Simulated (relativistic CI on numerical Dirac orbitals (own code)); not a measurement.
**Level scheme of Po⁶⁰⁺**

Computed by Dirac-Coulomb-Breit CI, orbitals from a KLI potential per configuration, a model potential for QED, unscaled Slater integrals (own radial code, finite nucleus).

CI space (outside the closed core [Ne]): 3s²3p⁶3d⁶, 3s²3p⁵3d⁷, 3s²3p⁴3d⁸, 3s3p⁶3d⁷, 3p⁶3d⁸, 3s3p⁵3d⁸, 3s²3p⁶3d⁵4s, 3s²3p⁶3d⁵4p, 3s²3p⁴3d⁷4s, 3s²3p⁶3d⁵4d, 3s²3p⁵3d⁶4s, 3s²3p⁶3d⁵4f, 3s²3p⁶3d⁴4s², 3s3p⁶3d⁶4s, 3p⁶3d⁷4s, 3s²3p⁶3d⁵5s. Levels of other configurations are missing.

The lowest level is 3s²3p⁶3d⁶ ³F4, with 42 % of that term; Hund's rules for 3s²3p⁶3d⁶ give ⁵D with J = 4, of which the calculation keeps J, while another term leads.

```
No.  Configuration  Term  J   E (eV)   %  Next component (%)  Landé g   jj configuration (%)
  1      3s²3p⁶3d⁶    ³F  4    0.000  42               26 ⁵D    1.216           3d5/2^2 (99)
  2      3s²3p⁶3d⁶    ³P  2    9.702  37               22 ³D    1.235           3d5/2^2 (99)
  3      3s²3p⁶3d⁶    ³P  0   32.719  57               31 ¹S                    3d5/2^2 (97)
  4      3s²3p⁶3d⁶    ⁵D  3  120.364  57               28 ³F    1.312   3d3/2^3 3d5/2^3 (99)
  5      3s²3p⁶3d⁶    ⁵D  4  121.073  46               23 ³H    1.178   3d3/2^3 3d5/2^3 (99)
  6      3s²3p⁶3d⁶    ⁵D  1  126.317  43               32 ³P    1.234   3d3/2^3 3d5/2^3 (99)
  7      3s²3p⁶3d⁶    ³H  6  130.084  64               36 ¹I    1.092  3d3/2^3 3d5/2^3 (100)
  8      3s²3p⁶3d⁶    ³G  5  130.355  62               38 ³H    1.122  3d3/2^3 3d5/2^3 (100)
  9      3s²3p⁶3d⁶    ³F  2  139.083  46               25 ³P    0.994   3d3/2^3 3d5/2^3 (99)
 10      3s²3p⁶3d⁶    ³D  3  140.948  34               24 ³G    1.064   3d3/2^3 3d5/2^3 (99)
 11      3s²3p⁶3d⁶    ³P  0  151.337  59               35 ¹S            3d3/2^3 3d5/2^3 (96)
 12      3s²3p⁶3d⁶    ¹G  4  157.806  47               24 ³F    1.046   3d3/2^3 3d5/2^3 (98)
 13      3s²3p⁶3d⁶    ³P  1  159.291  71               24 ³D    1.248   3d3/2^3 3d5/2^3 (99)
 14      3s²3p⁶3d⁶    ³D  2  159.666  27               26 ¹D    1.109   3d3/2^3 3d5/2^3 (97)
 15      3s²3p⁶3d⁶    ³F  3  160.450  58               37 ¹F    1.051  3d3/2^3 3d5/2^3 (100)
 16      3s²3p⁶3d⁶    ⁵D  2  246.585  66               22 ³P    1.417   3d3/2^2 3d5/2^4 (99)
 17      3s²3p⁶3d⁶    ⁵D  0  249.754  66               32 ¹S            3d3/2^2 3d5/2^4 (99)
 18      3s²3p⁶3d⁶    ³H  4  253.096  42               34 ³F    1.097   3d3/2^2 3d5/2^4 (99)
 19      3s²3p⁶3d⁶    ⁵D  3  256.950  35               19 ³D    1.198   3d3/2^2 3d5/2^4 (98)
 20      3s²3p⁶3d⁶    ³H  5  258.156  62               38 ³G    1.081  3d3/2^2 3d5/2^4 (100)
 21      3s²3p⁶3d⁶    ¹I  6  261.623  64               36 ³H    1.044  3d3/2^2 3d5/2^4 (100)
 22      3s²3p⁶3d⁶    ³F  3  266.889  42               37 ³G    0.976   3d3/2^2 3d5/2^4 (99)
 23      3s²3p⁶3d⁶    ³D  1  268.905  51               39 ³P    0.973   3d3/2^2 3d5/2^4 (98)
 24      3s²3p⁶3d⁶    ¹G  4  270.938  49               37 ³G    1.034   3d3/2^2 3d5/2^4 (99)
 25      3s²3p⁶3d⁶    ³F  2  273.017  35               31 ³P    1.043   3d3/2^2 3d5/2^4 (98)
 26      3s²3p⁶3d⁶    ³F  2  287.164  65               20 ³P    0.888   3d3/2^2 3d5/2^4 (99)
 27      3s²3p⁶3d⁶    ³F  4  293.185  62               33 ¹G    1.148   3d3/2^2 3d5/2^4 (99)
 28      3s²3p⁶3d⁶    ¹D  2  313.631  74               11 ³P    1.028   3d3/2^2 3d5/2^4 (98)
 29      3s²3p⁶3d⁶    ¹S  0  335.545  78               20 ³P            3d3/2^2 3d5/2^4 (98)
 30      3s²3p⁶3d⁶    ³P  1  380.483  58               42 ⁵D    1.486     3d3/2 3d5/2^5 (99)
 31      3s²3p⁶3d⁶    ¹G  4  394.562  34               24 ³F    1.024     3d3/2 3d5/2^5 (99)
 32      3s²3p⁶3d⁶    ³P  2  402.044  28               26 ¹D    1.163     3d3/2 3d5/2^5 (98)
 33      3s²3p⁶3d⁶    ³F  3  404.916  36               23 ¹F    1.058     3d3/2 3d5/2^5 (99)
 34      3s²3p⁵3d⁷   ⁵G°  6  503.982  60              35 ³H°    1.245   3p3/2^3 3d5/2^3 (98)
 35      3s²3p⁵3d⁷   ³G°  5  516.743  46              35 ⁵F°    1.217   3p3/2^3 3d5/2^3 (99)
 36      3s²3p⁵3d⁷   ³P°  0  517.237  59              35 ¹S°            3p3/2^3 3d5/2^3 (99)
 37      3s²3p⁵3d⁷   ³D°  3  518.656  53              17 ³F°    1.234   3p3/2^3 3d5/2^3 (98)
 38      3s²3p⁶3d⁶    ³P  0  521.921  62               22 ¹S                    3d5/2^6 (99)
 39      3s²3p⁵3d⁷   ³P°  2  535.090  34              28 ¹D°    1.246   3p3/2^3 3d5/2^3 (98)
 40      3s²3p⁵3d⁷   ³F°  4  535.495  55              23 ⁵D°    1.256   3p3/2^3 3d5/2^3 (97)
 41      3s²3p⁵3d⁷   ³P°  2  550.643  35              23 ³D°    1.215   3p3/2^3 3d5/2^3 (98)
 42      3s²3p⁵3d⁷   ³F°  4  558.086  41              22 ⁵D°    1.205   3p3/2^3 3d5/2^3 (98)
 43      3s²3p⁵3d⁷   ³D°  3  558.799  49              15 ¹F°    1.206   3p3/2^3 3d5/2^3 (98)
 44      3s²3p⁵3d⁷   ³D°  3  572.864  39              17 ⁵P°    1.271   3p3/2^3 3d5/2^3 (97)
 45      3s²3p⁵3d⁷   ¹P°  1  574.107  28              26 ³D°    1.187   3p3/2^3 3d5/2^3 (98)
```

Energies count from the lowest computed level; ° marks odd parity. Filled j subshells are mostly left out of the jj labels.

The mean weight of the leading LS term, summed over parents, in these 45 levels is 50 %, and that of the leading jj configuration (from the same eigenvectors) 99 %, so the LS labels are nominal.

At this charge energies of transitions that change n are usually good to better than 1 %, and those within a shell (Δn = 0) to a few per cent.

LS names give the leading component of a level, which can be under half, so a name can repeat, a term be missing and a line seem to break the LS rules.

The calculation behind this took 2.4 s of wall time on one thread (processor not recorded).
